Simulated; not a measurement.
Reactions of H₄NO₃Ta, SMILES `[NH2][Ta](=[O])([OH])[OH]`.

Gas-phase electronic energies from the program, PBE0-D4/def2-TZVP geometries. CBS: MP2 limit from def2 TZ/QZ plus the TZ coupled-cluster correction, frozen cores. DFT in def2-TZVPP. Elements past krypton have def2 core potentials. For Ta, Te outer-core shells are correlated without core-valence functions, which leaves a few kJ/mol of doubt a bond. Each species was taken in one conformer, which may not be the lowest.

```tsv
reaction	PBE-D4 (kJ/mol)	ωB97M-V (kJ/mol)	RPA@PBE/def2-TZVPP (kJ/mol)
`[NH2][Ta](=[O])([OH])[OH]` + `FBOCF` → `[NH2][Ta](=[O])([OH])[F]` + `OBOCF`	-44	-42	-37
`[NH2][Ta](=[O])([OH])[OH]` + `NB(O)CO` → `[O]=[Ta]([OH])([OH])[OH]` + `NB(N)CO`	1	1	5
`[NH2][Ta](=[O])([OH])[OH]` + `CC[TeH]` → `[CH3][Ta](=[O])([OH])[OH]` + `NC[TeH]`	114	120	120
`[NH2][Ta](=[O])([OH])[OH]` + `NC1=COC1` → `[NH2][Ta]([NH2])(=[O])[OH]` + `OC1=COC1`	64	65	60
```

(1) Give the CCSD(T)/CBS values in the same order. (Best estimate.)

Largest T1 diagnostic: 0.020, for `[CH3][Ta](=[O])([OH])[OH]`.

Results:

(1) The calculation gave: -37, 4, 123, 63 kJ/mol.

Wall times of runs on species here: CCSD(T)/def2-TZVPP single point (13 runs), 8.5 s to 8.8 min each. They ran on 2 to 4 threads of various AMD EPYC and Arm Neoverse processors (where recorded), plus one NVIDIA H100 GPU for one of the runs. Some shared hosts and GPUs; development build.
